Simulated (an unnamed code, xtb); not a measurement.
# C2H6BrSi2+: which of two structures lies lower

We compare I, a singlet given by its coordinates, with II, a singlet given by its coordinates. Both are isolated ions in the gas phase, relaxed with B3LYP-D3(BJ)/def2-SVP.

I (Å):

```yaml
atoms:
  - { symbol: C, position_ang: [-2.0813, 1.9302, -0.7249] }
  - { symbol: C, position_ang: [-2.3515, 1.0401, 0.2463] }
  - { symbol: Br, position_ang: [0.0709, -0.4287, -1.3568] }
  - { symbol: Si, position_ang: [-0.7685, 1.7108, -2.0301] }
  - { symbol: Si, position_ang: [-1.4651, -0.5839, 0.4740] }
  - { symbol: H, position_ang: [0.4167, 2.5875, -1.9280] }
  - { symbol: H, position_ang: [-1.2425, 1.4706, -3.4089] }
  - { symbol: H, position_ang: [-2.6658, 2.8610, -0.7700] }
  - { symbol: H, position_ang: [-3.1497, 1.2677, 0.9683] }
  - { symbol: H, position_ang: [-2.2372, -1.8058, 0.1664] }
  - { symbol: H, position_ang: [-0.5792, -0.6929, 1.6517] }
```

Close contacts (Å): C1–C2 1.34, C1–Si4 1.86, C2–Si5 1.86, Br3–Si4 2.39, Br3–Si5 2.39, C1–H8 1.10, C2–H9 1.10, Si4–H6 1.48, Si4–H7 1.48, Si5–H10 1.48, Si5–H11 1.48.

II (Å):

```xyz
11

C    -1.1275    2.5028   -1.2563
C    -1.3855    1.2766   -0.7655
Br   -1.9662   -1.4820    0.3386
Si   -0.3576   -0.2698   -0.9949
Si   -2.8462    0.7669    0.2869
H    -0.2436    2.7191   -1.8684
H    -1.7852    3.3613   -1.0744
H     0.9132   -0.3876   -0.2491
H    -0.3798   -0.9410   -2.3118
H    -2.8760    1.1910    1.7026
H    -4.1690    0.6376   -0.3601
```

Close contacts (Å): C1–C2 1.35, C2–Si4 1.87, C2–Si5 1.87, Br3–Si4 2.42, Br3–Si5 2.42, C1–H6 1.10, C1–H7 1.10, Si4–H8 1.48, Si4–H9 1.48, Si5–H10 1.48, Si5–H11 1.48.

Quicker runs give these differences E(II) − E(I): GFN2-xTB +7.8 kcal/mol; HF/STO-3G +15.8 kcal/mol (at GFN2-xTB geometries); r2SCAN-D4/def2-SVP +8.1 kcal/mol (at GFN2-xTB geometries).

Q: Estimate E(II) − E(I) at the level CCSD(T)/def2-SVP + ΔMP2/def2-TZVPP.

A: Calculated at CCSD(T)/def2-SVP + ΔMP2/def2-TZVPP: E(II) − E(I) = +7.3 kcal/mol, so structure I lies lower.

How the difference moves with the method:

```
                             level               geometry  E(II) − E(I) (kcal/mol)  departure from the last row (kcal/mol)  job, with rough time for the two
                          GFN2-xTB               GFN2-xTB                      +7.8                                    +0.5                      optimisation
                         HF/STO-3G               GFN2-xTB                     +15.8                                    +8.5              single point, 0.72 s
                r2SCAN-D4/def2-SVP               GFN2-xTB                      +8.1                                    +0.7               single point, 5.1 s
             B3LYP-D3(BJ)/def2-SVP  B3LYP-D3(BJ)/def2-SVP                      +7.4                                    +0.1                optimisation, 47 s
                       HF/def2-SVP  B3LYP-D3(BJ)/def2-SVP                      +5.8                                    −1.5           part of the CCSD(T) run
                      MP2/def2-SVP  B3LYP-D3(BJ)/def2-SVP                      +7.1                                    −0.3           part of the CCSD(T) run
                  CCSD(T)/def2-SVP  B3LYP-D3(BJ)/def2-SVP                      +6.9                                    −0.4                      single point
CCSD(T)/def2-SVP + ΔMP2/def2-TZVPP  B3LYP-D3(BJ)/def2-SVP                      +7.3                                                        single point, 79 s
```

None of the levels shown reverses the order. The largest departure from CCSD(T)/def2-SVP + ΔMP2/def2-TZVPP is that of HF/STO-3G, 8.5 kcal/mol. The last row adds to CCSD(T) the change of the MP2 difference between the two basis sets, here +0.4 kcal/mol.

With thermal terms from frequencies at re-optimised GFN2-xTB minima (ideal gas, soft modes damped towards free rotors, one conformer each, 298.15 K, 1 atm): the zero-point term adds −0.4 kcal/mol; ΔH is +7.2 and ΔG +6.7 kcal/mol.

The correlated steps freeze 21 core orbitals; the filled d shell of Br is correlated, in a basis made for valence electrons. Programs: unnamed code, xtb 6.7.1; the last row on 2 threads of AMD EPYC 7R43 64-Core Processor (Zen 3) on a shared host.
